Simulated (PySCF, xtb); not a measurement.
One start, two levels: hydrogen telluride (intended: SMILES [TeH2]), every atom displaced at random, sigma 0.20 A.

```xyz
3

Te    -0.8040     0.3072     0.0805
H      0.4573    -0.7546     1.0725
H      0.3468     0.4474    -1.1530
```
Charge 0, spin multiplicity 1.

With GFN2-xTB as run in xtb the first stationary point (minimum) lies 0.398 eV below the start; the intended bonds are there; point group C2v.

What does PBE-D3(BJ)/def2-SVP with def2 ECPs, restricted, density fitting as run in PySCF give from the same start?

The same connectivity: the first stationary point (minimum) lies 0.335 eV below the start; the intended bonds are there; point group C2v.
Bonds (Å): Te1–H2 1.680, Te1–H3 1.680; angles (°): H2–Te1–H3 89.6.  Bonds are judged by distance (1.2 times the sum of covalent radii, 1.32 for bridging hydrogen, 1.5 where pieces are held stiffly; atoms across a flat four-ring of two O, N, S or halogen bridges, and doubly bridged s-block atoms, are not joined).
